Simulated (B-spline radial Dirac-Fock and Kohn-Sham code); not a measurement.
## Two-hole binding energies of Md²⁺

System: Md²⁺ in the configuration [Rn] 5f13, inside a Watson sphere of charge -2 and radius 1.6 Å (a model of the Madelung potential; inside it an electron's potential energy is raised by 18.0 eV).

Input file task.json (cfg lists n, l and occupation; rrms is the nuclear radius in fm):

```json
{"items": [{
  "Z": 101,
  "q": 2,
  "cfg": [[1, 0, 2], [2, 0, 2], [2, 1, 6], [3, 0, 2], [3, 1, 6], [3, 2, 10], [4, 0, 2], [4, 1, 6], [4, 2, 10], [4, 3, 14], [5, 0, 2], [5, 1, 6], [5, 2, 10], [5, 3, 13], [6, 0, 2], [6, 1, 6]],
  "A": 258,
  "rrms": 5.8921,
  "watson": [-2, 1.6],
  "do": ["binding", "quiet", "double"]
}]}
```

Command: `python xray_run.py task.json out`

These are calculated numbers from a B-spline atomic structure program; the model is Dirac-Fock (average of configuration) total-energy differences with a finite nucleus, the Breit interaction including its frequency dependence, and self-energy and vacuum-polarisation corrections. U is the two-hole binding energy less the two single-hole energies, the effective repulsion of the holes after relaxation. Each two-hole energy is an average over J within one jj subconfiguration.

| holes | E(a) (eV) | E(b) (eV) | E(ab) (eV) | U (eV) |
| --- | --- | --- | --- | --- |
| 1s⁻² | 145523.9 | 145523.9 | 293488.3 | 2440.6 |
| 1s⁻¹ 2p1/2⁻¹ | 145523.9 | 27440.0 | 173732.5 | 768.6 |
| 1s⁻¹ 2p3/2⁻¹ | 145523.9 | 21357.4 | 167384.8 | 503.4 |
| 2s⁻¹ 2p1/2⁻¹ | 28399.2 | 27440.0 | 56210.6 | 371.4 |
| 2p1/2⁻² | 27440.0 | 27440.0 | 55397.5 | 517.5 |
| 2s⁻¹ 3p3/2⁻¹ | 28399.2 | 5564.4 | 34099.5 | 135.9 |
| 2s⁻¹ 3d5/2⁻¹ | 28399.2 | 4620.7 | 33165.0 | 145.1 |
| 2p3/2⁻¹ 3s⁻¹ | 21357.4 | 7448.4 | 28951.8 | 145.9 |
| 3p1/2⁻¹ 3p3/2⁻¹ | 7010.8 | 5564.4 | ? | ? |
| 4d3/2⁻¹ 4d5/2⁻¹ | 1111.7 | 1041.5 | 2192.7 | 39.5 |
| 5p1/2⁻² | 391.3 | 391.3 | 806.7 | 24.1 |
| 5p1/2⁻¹ 5p3/2⁻¹ | 391.3 | 289.5 | 701.8 | 21.0 |
| 5d3/2⁻² | 162.6 | 162.6 | 344.9 | 19.8 |
| 5d5/2⁻² | 147.3 | 147.3 | 314.2 | 19.6 |

Question: Give the missing two-hole energy and U.

Answer: E(ab) = 12674.2 eV and U = 99.0 eV.
